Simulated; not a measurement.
Relaxation of [Cl4HSi2]+ (intended: bonds 4 Cl–Si, 1 H–Si, 1 Si–Si; torsions set: Cl1-Si2-Si3-Cl4 = 0 deg). Method: B3LYP (VWN5)/def2-TZVP, restricted.

Input:
```yaml
crystal:
  periodic: [false, false, false]
  atoms:
    - { symbol: Cl, position_ang: [2.6111, -1.2984, -0.2438] }
    - { symbol: Si, position_ang: [1.3112, 0.1468, -0.3063] }
    - { symbol: Si, position_ang: [-1.0456, -0.0472, 0.2224] }
    - { symbol: Cl, position_ang: [-1.3624, -1.9571, 0.7232] }
    - { symbol: Cl, position_ang: [-2.0449, 0.5086, -1.4189] }
    - { symbol: Cl, position_ang: [-1.3421, 1.2125, 1.7446] }
    - { symbol: H, position_ang: [1.8728, 1.435, -0.7211] }
basis:
  gaussian: { orbitals: def2-TZVP }
hamiltonian:
  xc: b3lyp5
total_charge: 1
magnetization:
  spin_polarized: false
relax:
  f_tol: 0.004
  max_steps: 150
  escape_saddle: false
```

Output:

```
[...]
integrals: 0.23 GiB planned
1618 factors; their error is unknown
mean field: 1.96 GiB planned
mean field evaluation 1: about -65850.5358 eV, gradient 3.4e1 eV
mean field evaluation 2: about -65850.6335 eV, gradient 3.5e1 eV
mean field evaluation 4: about -65853.1706 eV, gradient 2.0e0 eV
mean field evaluation 8: about -65853.1776 eV, gradient 5.6e-2 eV
mean field evaluation 16: about -65853.3457 eV, gradient 7.7e-5 eV
mean field -65853.34565787 eV, -2420.0658159259 hartree, gradient 7.7e-5 eV, S^2 0.000000; 0 other end points of the search recorded, 0 dependent functions left out
the calculation of the forces begins
reference -65853.34597249 eV, -2420.0658274877 hartree; 48, 48 occupied and 180, 180 virtual orbitals, 1618 factors
relax step   1: F+E_penalty+E_count = -65853.34565787 eV  Δ(F+E_penalty+E_count) = +0.000e0 eV  max|allowed force component| = 1.007e0 eV/Å  Δτ_max = 0.0000 Å  (27 SCF iters, accepted)
these checks for a lower state are left out or cut short: starts, cluster_reference, orbital_swaps, neighbouring_geometries, increment
integrals: 0.23 GiB planned
1618 factors; their error is unknown
mean field: 1.96 GiB planned
mean field -65853.38473211 eV, -2420.0672518778 hartree, gradient 2.7e-5 eV, S^2 0.000000; 0 other end points of the search recorded, 0 dependent functions left out
the calculation of the forces begins
reference -65853.38504532 eV, -2420.0672633879 hartree; 48, 48 occupied and 180, 180 virtual orbitals, 1618 factors
relax step   2: F+E_penalty+E_count = -65853.38473211 eV  Δ(F+E_penalty+E_count) = -3.907e-2 eV  max|allowed force component| = 2.755e-1 eV/Å  Δτ_max = 0.1121 Å  (29 SCF iters, accepted)
these checks for a lower state are left out or cut short: starts, cluster_reference, orbital_swaps, neighbouring_geometries, increment
integrals: 0.23 GiB planned
1618 factors; their error is unknown
mean field: 1.86 GiB planned
mean field -65853.40212685 eV, -2420.0678911227 hartree, gradient 2.4e-5 eV, S^2 0.000000; 0 other end points of the search recorded, 0 dependent functions left out
the calculation of the forces begins
reference -65853.40244112 eV, -2420.0679026718 hartree; 48, 48 occupied and 180, 180 virtual orbitals, 1618 factors
relax step   3: F+E_penalty+E_count = -65853.40212685 eV  Δ(F+E_penalty+E_count) = -1.739e-2 eV  max|allowed force component| = 4.076e-2 eV/Å  Δτ_max = 0.0497 Å  (29 SCF iters, accepted)
these checks for a lower state are left out or cut short: starts, cluster_reference, orbital_swaps, neighbouring_geometries, increment
integrals: 0.23 GiB planned
1618 factors; their error is unknown
mean field: 1.86 GiB planned
mean field evaluation 32: about -65853.4022 eV, gradient 2.1e-1 eV
mean field -65853.40233618 eV, -2420.0678988155 hartree, gradient 1.7e-5 eV, S^2 0.000000; 0 other end points of the search recorded, 0 dependent functions left out
the calculation of the forces begins
reference -65853.40265030 eV, -2420.0679103592 hartree; 48, 48 occupied and 180, 180 virtual orbitals, 1618 factors
relax step   4: F+E_penalty+E_count = -65853.40233618 eV  Δ(F+E_penalty+E_count) = -2.093e-4 eV  max|allowed force component| = 6.853e-3 eV/Å  Δτ_max = 0.0041 Å  (25 SCF iters, accepted)
these checks for a lower state are left out or cut short: starts, cluster_reference, orbital_swaps, neighbouring_geometries, increment
integrals: 0.23 GiB planned
1618 factors; their error is unknown
mean field: 1.86 GiB planned
mean field -65853.40236269 eV, -2420.0678997895 hartree, gradient 6.9e-5 eV, S^2 0.000000; 0 other end points of the search recorded, 0 dependent functions left out
the calculation of the forces begins
reference -65853.40267680 eV, -2420.0679113328 hartree; 48, 48 occupied and 180, 180 virtual orbitals, 1618 factors
relax step   5: F+E_penalty+E_count = -65853.40236269 eV  Δ(F+E_penalty+E_count) = -2.650e-5 eV  max|allowed force component| = 5.797e-3 eV/Å  Δτ_max = 0.0021 Å  (22 SCF iters, accepted)
these checks for a lower state are left out or cut short: starts, cluster_reference, orbital_swaps, neighbouring_geometries, increment
integrals: 0.23 GiB planned
1618 factors; their error is unknown
mean field: 1.86 GiB planned
mean field -65853.40239807 eV, -2420.0679010899 hartree, gradient 8.4e-5 eV, S^2 0.000000; 0 other end points of the search recorded, 0 dependent functions left out
the calculation of the forces begins
reference -65853.40271229 eV, -2420.0679126370 hartree; 48, 48 occupied and 180, 180 virtual orbitals, 1618 factors
relax step   6: F+E_penalty+E_count = -65853.40239807 eV  Δ(F+E_penalty+E_count) = -3.539e-5 eV  max|allowed force component| = 8.999e-3 eV/Å  Δτ_max = 0.0082 Å  (29 SCF iters, accepted)
these checks for a lower state are left out or cut short: starts, cluster_reference, orbital_swaps, neighbouring_geometries, increment
integrals: 0.23 GiB planned
1618 factors; their error is unknown
mean field: 1.86 GiB planned
mean field -65853.40242667 eV, -2420.0679021406 hartree, gradient 8.4e-5 eV, S^2 0.000000; 0 other end points of the search recorded, 0 dependent functions left out
the calculation of the forces begins
reference -65853.40274089 eV, -2420.0679136881 hartree; 48, 48 occupied and 180, 180 virtual orbitals, 1618 factors
relax step   7: F+E_penalty+E_count = -65853.40242667 eV  Δ(F+E_penalty+E_count) = -2.859e-5 eV  max|allowed force component| = 4.855e-3 eV/Å  Δτ_max = 0.0061 Å  (30 SCF iters, accepted)
these checks for a lower state are left out or cut short: starts, cluster_reference, orbital_swaps, neighbouring_geometries, increment
integrals: 0.23 GiB planned
1618 factors; their error is unknown
mean field: 1.86 GiB planned
mean field -65853.40242856 eV, -2420.0679022104 hartree, gradient 2.6e-5 eV, S^2 0.000000; 0 other end points of the search recorded, 0 dependent functions left out
the calculation of the forces begins
reference -65853.40274279 eV, -2420.0679137580 hartree; 48, 48 occupied and 180, 180 virtual orbitals, 1618 factors
relax step   8: F+E_penalty+E_count = -65853.40242856 eV  Δ(F+E_penalty+E_count) = -1.898e-6 eV  max|allowed force component| = 2.689e-3 eV/Å  Δτ_max = 0.0006 Å  (21 SCF iters, accepted)
integrals: 0.23 GiB planned
1618 factors; their error is unknown
mean field: 1.86 GiB planned
mean field evaluation 64: about -65853.2344 eV, gradient 5.3e-2 eV
mean field -65853.40242856 eV, -2420.0679022104 hartree, gradient 2.6e-5 eV, S^2 0.000000; 1 other end points of the search recorded, 0 dependent functions left out
the calculation of the forces begins
reference -65853.40274279 eV, -2420.0679137580 hartree; 48, 48 occupied and 180, 180 virtual orbitals, 1618 factors
Total energy: -65853.40274279 eV, -2420.0679137580 hartree
Atom 0 at     2.567373    -1.295203    -0.236279 Å, force     0.000160    -0.000356     0.000046 eV/Å
Atom 1 at     1.254648     0.186498    -0.309325 Å, force     0.001174     0.001712    -0.000737 eV/Å
Atom 2 at    -1.056954    -0.079783     0.237906 Å, force     0.000276     0.000311     0.002689 eV/Å
Atom 3 at    -1.381550    -1.996771     0.734921 Å, force    -0.000095    -0.000118    -0.000205 eV/Å
Atom 4 at    -1.976262     0.503047    -1.461676 Å, force    -0.000435     0.000466    -0.001174 eV/Å
Atom 5 at    -1.279489     1.221292     1.765858 Å, force    -0.000366    -0.000663    -0.000733 eV/Å
Atom 6 at     1.872333     1.461120    -0.731305 Å, force    -0.000715    -0.001352     0.000114 eV/Å
Dipole moment:     0.863224     0.238276    -0.239601 e Å
```

Vibrations at the relaxed geometry, end of the output:

```
the calculation of the forces begins
reference -65853.40273194 eV, -2420.0679133593 hartree; 48, 48 occupied and 180, 180 virtual orbitals, 1618 factors
Total energy: -65853.40273861 eV, -2420.0679136043 hartree
Atom 0 at     2.567373    -1.295203    -0.236279 Å, force     0.000131    -0.000352     0.000029 eV/Å
Atom 1 at     1.254648     0.186498    -0.309325 Å, force     0.001190     0.001715    -0.000723 eV/Å
Atom 2 at    -1.056954    -0.079783     0.237906 Å, force     0.000331     0.000301     0.002666 eV/Å
Atom 3 at    -1.381550    -1.996771     0.734920 Å, force    -0.000097    -0.000133    -0.000197 eV/Å
Atom 4 at    -1.976262     0.503047    -1.461676 Å, force    -0.000452     0.000464    -0.001174 eV/Å
Atom 5 at    -1.279489     1.221292     1.765858 Å, force    -0.000402    -0.000640    -0.000716 eV/Å
Atom 6 at     1.872333     1.461120    -0.731305 Å, force    -0.000702    -0.001356     0.000114 eV/Å
Dipole moment:     0.863223     0.238274    -0.239601 e Å
Vibrations: 5.46 58.67 70.24 131.20 172.54 172.85 222.14 355.85 455.62 483.80 628.87 631.06 656.53 790.23 2255.85 cm⁻¹, zero-point energy 0.439581 eV
```

Outcome: the intended bonds are there; very flat minimum (lowest mode 5 cm⁻¹; its symmetry is not resolved). Bonds are judged by distance (1.2 times the sum of covalent radii, 1.32 for bridging hydrogen, 1.5 where pieces are held stiffly; atoms across a flat four-ring of two O, N, S or halogen bridges, and doubly bridged s-block atoms, are not joined).
